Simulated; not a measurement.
`SC[SiH2][SeH]` + SiH₄ → `[SiH3][SiH2]CS` + H₂Se  (formal exchange of groups at the Si–Se bond)

Computed with an electronic-structure code on PBE0-D4/def2-TZVP structures; ΔE is electronic, products minus reactants. CBS: MP2 limit from def2 TZ/QZ plus the TZ coupled-cluster correction, frozen cores. This one scheme is used for every species. For Se outer-core shells are correlated without core-valence functions, which leaves a few kJ/mol of doubt a bond. Scalar relativity is left out up to krypton. One conformer a species, not always the lowest.

| species | CCSD(T)/CBS(def2) energy (Eh) |
| --- | --- |
| `SC[SiH2][SeH]` | -3129.24581 |
| SiH₄ | -291.46306 |
| `[SiH3][SiH2]CS` | -1018.78686 |
| H₂Se | -2401.89790 |

(1) Work out ΔE.

Largest T1 diagnostic among the species: 0.012.

## Answers

(1) ΔE = (-1018.78686) + (-2401.89790) − (-3129.24581) − (-291.46306) = 0.02411 Eh = +63.3 kJ/mol.

From PBE to PBE0 (25 % exact exchange), in def2-TZVPP and without D4, ΔE moves by +4.6 kJ/mol.

Wall times of runs on species here: CCSD(T)/def2-TZVPP single point (4 runs), 1 s to 3.1 min each. They ran on 2 to 4 threads of various AMD EPYC, Arm Neoverse and Intel Xeon processors (where recorded). Some shared hosts; development build.
